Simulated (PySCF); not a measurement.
## Removal energies of Db⁵⁺ from EOM-IP-GCCSD

Reference: closed-shell Db⁵⁺, [Rn] 5f14; one electron is removed. Calculated with PySCF 2.14, two-component X2C-1e with screened spin-orbit coupling, dyall-v2z with one added diffuse shell each of s, p, d, f type (27s24p17d13f, 275 functions); frozen [Xe] 4f14 5d10; the 232 highest virtual spinors dropped; of the others 108 kept and the rest restored at second order. No Breit or QED terms. Binding energies in eV.

```tsv
level	Koopmans	second order	EOM-CCSD
6p1/2	116.94	115.46	116.08
6p3/2	90.722	90.690	91.033
5f5/2	89.348	84.674	86.509
5f7/2	85.639	81.341	83.036
```

For comparison, the ionisation energy of Db⁵⁺ is 86 ± 2 eV (theoretical estimate listed by NIST; NIST Atomic Spectra Database, ionization energies).

Only part of the computed levels is shown.

Where second order misses EOM-CCSD by more than 1 eV, it overshoots the relaxation and correlation of that hole or particle, which higher orders damp.

The PySCF run behind this took 25 s of wall time on 8 threads of Arm Neoverse V1. The host was shared with other jobs. Work shared with other runs, such as the integrals, isn't counted.
